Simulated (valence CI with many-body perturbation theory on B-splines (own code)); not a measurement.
# E1 transitions of Mc82+

Calculated by configuration interaction combined with many-body perturbation theory (CI+MBPT): five valence electrons over a frozen Dirac-Fock core [Ar] 3d10, a basis of 11 s, 11 p, 10 d, 8 f, 5 g, 2 h functions for each j, with the one-electron correlation potential Σ1 (screened to all orders), the two-electron term Σ2, the three-electron term Σ3, Breit, model QED; selected single and double excitations, second order for the rest, scaled by the run's own slope (own B-spline code, finite nucleus).

No measured spectrum was set against this ion. As an estimate, large intervals hold to a few tenths of a per cent, small ones and those within an open d or f shell to about a per cent. Among the levels kept, up to 2300 cm⁻¹ of a level comes from second order outside the variational space, and about a tenth of that is noise between levels of different J, which matters for small intervals. The start configuration was taken from a lighter ion of the sequence.

Lines 151 to 200 of 600 in falling wavelength, among levels below 2620.3 eV, chosen from the strongest by gf and those to the six lowest levels. Wavelengths and rates use the calculated energies. Electric multipoles are in the length gauge, E1 and E2 with the static RPA response of the core. Weak lines are less certain than strong ones. Lines between different terms over intervals too small for the method are left out, as are lines whose strength nearly cancels. Where a level lies close to another of its J and parity, the split of strength between their lines is uncertain. The highest levels of a list are the least certain.

Levels are named by their leading jj configuration (3d3/2^4 stands for four electrons in 3d with j = 3/2), which in mixed levels can hold well under half, so a name can repeat and another be missing. Letters in brackets count levels of one name in rising energy.

```tsv
λ vac (Å)	Upper	Lower	A (s⁻¹)	S (a.u.)
32.68	(4s^2 4p1/2 4d3/2 4f7/2) J=9/2 [b]	(4s^2 4p1/2 4d3/2 4d5/2) J=7/2 [b]	1.92e+11	3.30e-02
32.52	(4s^2 4p1/2 4p3/2 4f7/2) J=7/2 [a]	(4s^2 4p1/2 4p3/2 4d5/2) J=5/2 [b]	2.07e+11	2.81e-02
32.41	(4s^2 4p1/2 4p3/2 4f7/2) J=5/2 [a]	(4s^2 4p1/2 4p3/2 4d5/2) J=5/2 [b]	1.47e+11	1.48e-02
32.40	(4s^2 4p1/2 4p3/2 4f7/2) J=7/2 [b]	(4s^2 4p1/2 4p3/2 4d5/2) J=7/2 [b]	1.53e+11	2.06e-02
32.36	(4s^2 4p1/2 4d5/2 4f7/2) J=9/2 [a]	(4s^2 4p1/2 4d5/2^2) J=9/2	2.79e+11	4.66e-02
32.35	(4s^2 4p1/2 4d5/2 4f7/2) J=7/2 [a]	(4s^2 4p1/2 4d5/2^2) J=7/2	2.89e+11	3.86e-02
32.31	(4s 4p1/2^2 4p3/2 4f7/2) J=7/2 [b]	(4s 4p1/2^2 4p3/2 4d5/2) J=5/2 [b]	4.35e+11	5.79e-02
32.27	(4s^2 4p1/2 4p3/2 4f7/2) J=9/2 [b]	(4s^2 4p1/2 4p3/2 4d5/2) J=7/2 [b]	4.30e+11	7.13e-02
32.19	(4s 4p1/2^2 4p3/2 4f7/2) J=3/2	(4s 4p1/2^2 4p3/2 4d5/2) J=1/2	4.64e+11	3.06e-02
32.07	(4s^2 4p1/2 4p3/2 4f7/2) J=7/2 [b]	(4s^2 4p1/2 4p3/2 4d5/2) J=5/2 [b]	2.68e+11	3.49e-02
32.01	(4s 4p1/2^2 4d3/2 4f7/2) J=5/2 [b]	(4s 4p1/2^2 4d3/2 4d5/2) J=3/2 [b]	1.93e+11	1.87e-02
32.01	(4s^2 4p1/2 4d3/2 4f7/2) J=7/2 [b]	(4s^2 4p1/2 4d3/2 4d5/2) J=5/2 [b]	3.30e+11	4.27e-02
31.85	(4s^2 4p1/2 4p3/2 4f7/2) J=5/2 [b]	(4s^2 4p1/2 4p3/2 4d5/2) J=3/2 [b]	5.18e+11	4.96e-02
31.82	(4s 4p1/2^2 4p3/2 4f7/2) J=7/2 [a]	(4s 4p1/2^2 4p3/2 4d5/2) J=7/2 [a]	1.73e+11	2.20e-02
31.82	(4s^2 4p1/2 4p3/2 4f7/2) J=3/2	(4s^2 4p1/2 4p3/2 4d5/2) J=1/2	5.16e+11	3.28e-02
31.80	(4s 4p1/2^2 4p3/2 4f7/2) J=9/2 [a]	(4s 4p1/2^2 4p3/2 4d5/2) J=7/2 [a]	4.12e+11	6.53e-02
31.75	(4s^2 4p1/2 4d5/2 4f7/2) J=5/2 [a]	(4s^2 4p1/2 4d5/2^2) J=5/2	4.90e+11	4.64e-02
31.69	(4s^2 4p1/2 4p3/2 4f7/2) J=3/2	(4s^2 4p1/2 4p3/2 4d5/2) J=3/2 [b]	1.59e+11	9.98e-03
31.67	(4s^2 4p1/2 4d5/2 4f7/2) J=3/2 [a]	(4s^2 4p1/2 4d5/2^2) J=3/2	5.64e+11	3.53e-02
31.66	(4s 4p1/2^2 4d5/2^2) J=5/2	(4s^2 4p1/2 4d3/2 4d5/2) J=3/2 [b]	9.88e+10	9.29e-03
31.61	(4s 4p1/2^2 4d3/2 4f7/2) J=3/2	(4s 4p1/2^2 4d3/2 4d5/2) J=1/2	5.34e+11	3.33e-02
31.60	(4s 4p1/2^2 4d3/2 4f7/2) J=7/2 [b]	(4s 4p1/2^2 4d3/2 4d5/2) J=5/2 [b]	4.49e+11	5.60e-02
31.58	(4s^2 4p1/2 4d5/2 4f7/2) J=5/2 [a]	(4s^2 4p1/2 4d5/2^2) J=3/2	1.11e+11	1.03e-02
31.57	(4s 4p1/2^2 4d3/2 4f7/2) J=3/2	(4s 4p1/2^2 4d3/2 4d5/2) J=3/2 [b]	1.40e+11	8.68e-03
31.50	(4s 4p1/2^2 4p3/2 4f7/2) J=5/2 [a]	(4s 4p1/2^2 4p3/2 4d5/2) J=3/2 [a]	5.56e+11	5.15e-02
31.42	(4s^2 4p1/2 4d3/2 4f7/2) J=5/2 [b]	(4s^2 4p1/2 4d3/2 4d5/2) J=3/2 [b]	4.17e+11	3.83e-02
31.37	(4s 4p1/2^2 4p3/2 4f7/2) J=5/2 [b]	(4s 4p1/2^2 4p3/2 4d5/2) J=3/2 [b]	5.34e+11	4.88e-02
31.31	(4s^2 4p1/2 4d5/2 4f7/2) J=3/2 [b]	(4s^2 4p1/2 4d5/2^2) J=1/2	7.37e+11	4.46e-02
31.26	(4s^2 4p1/2 4d3/2 4f7/2) J=9/2 [a]	(4s^2 4p1/2 4d3/2 4d5/2) J=9/2	1.02e+11	1.54e-02
31.26	(4s^2 4p1/2^2 4f7/2) J=7/2	(4s^2 4p1/2^2 4d5/2) J=5/2	8.31e+11	1.00e-01
31.25	(4s^2 4p1/2 4d3/2 4f7/2) J=5/2 [a]	(4s^2 4p1/2 4d3/2 4d5/2) J=3/2 [a]	5.52e+11	4.99e-02
31.24	(4s^2 4p1/2 4p3/2 4f7/2) J=7/2 [a]	(4s^2 4p1/2 4p3/2 4d5/2) J=5/2 [a]	4.12e+11	4.96e-02
31.21	(4s^2 4p1/2 4d5/2 4f7/2) J=1/2	(4s^2 4p1/2 4d5/2^2) J=1/2	9.58e+11	2.88e-02
31.20	(4s 4p1/2^2 4d3/2 4f7/2) J=7/2 [b]	(4s 4p1/2^2 4d3/2 4d5/2) J=7/2 [b]	1.28e+11	1.54e-02
31.15	(4s 4p1/2^2 4p3/2 4f7/2) J=7/2 [a]	(4s 4p1/2^2 4p3/2 4d5/2) J=5/2 [a]	5.46e+11	6.52e-02
31.14	(4s 4p1/2^2 4d3/2 4f7/2) J=5/2 [b]	(4s 4p1/2^2 4p3/2 4f5/2) J=3/2 [a]	2.72e+11	2.43e-02
31.13	(4s^2 4p1/2 4d3/2 4f7/2) J=7/2 [a]	(4s^2 4p1/2 4d3/2 4d5/2) J=5/2 [a]	5.54e+11	6.60e-02
31.13	(4s^2 4p1/2 4d3/2 4f7/2) J=3/2	(4s^2 4p1/2 4d3/2 4d5/2) J=1/2	6.32e+11	3.76e-02
31.09	(4s^2 4p1/2 4d5/2 4f7/2) J=5/2 [b]	(4s^2 4p1/2 4d5/2^2) J=5/2	2.32e+11	2.06e-02
31.08	(4s^2 4p1/2 4d5/2 4f7/2) J=7/2 [b]	(4s^2 4p1/2 4d5/2^2) J=5/2	1.11e+12	1.31e-01
31.05	(4s 4p1/2^2 4d3/2 4f7/2) J=7/2 [a]	(4s 4p1/2^2 4d3/2 4d5/2) J=5/2 [a]	5.69e+11	6.72e-02
31.04	(4s 4p1/2^2 4d3/2 4f7/2) J=5/2 [b]	(4s 4p1/2^2 4d3/2 4d5/2) J=5/2 [b]	2.53e+11	2.24e-02
31.03	(4s 4p1/2^2 4d3/2 4f7/2) J=5/2 [a]	(4s 4p1/2^2 4d3/2 4d5/2) J=3/2 [a]	6.07e+11	5.37e-02
31.00	(4s^2 4p1/2 4d3/2 4f7/2) J=9/2 [a]	(4s^2 4p1/2 4d3/2 4d5/2) J=7/2 [a]	5.85e+11	8.59e-02
30.93	(4s^2 4p1/2 4d5/2 4f7/2) J=5/2 [b]	(4s^2 4p1/2 4d5/2^2) J=3/2	1.16e+12	1.02e-01
30.89	(4s^2 4p1/2 4d3/2 4f7/2) J=3/2	(4s^2 4p1/2 4d3/2 4d5/2) J=3/2 [a]	3.30e+11	1.92e-02
30.88	(4s 4p1/2^2 4d3/2 4f7/2) J=9/2 [b]	(4s 4p1/2^2 4d3/2 4d5/2) J=7/2 [b]	5.52e+11	8.02e-02
30.87	(4s^2 4p1/2 4d3/2 4f7/2) J=7/2 [a]	(4s^2 4p1/2 4d3/2 4d5/2) J=7/2 [a]	2.29e+11	2.66e-02
30.87	(4s^2 4p1/2 4p3/2 4f7/2) J=5/2 [a]	(4s^2 4p1/2 4p3/2 4d5/2) J=3/2 [a]	8.00e+11	6.97e-02
30.83	(4s^2 4p1/2 4d5/2 4f7/2) J=9/2 [b]	(4s^2 4p1/2 4d5/2^2) J=9/2	1.06e+11	1.54e-02
```

Cost: the calculation behind this took 4.6 min (wall time) on one thread of Arm Neoverse V1. The host was shared with other jobs.
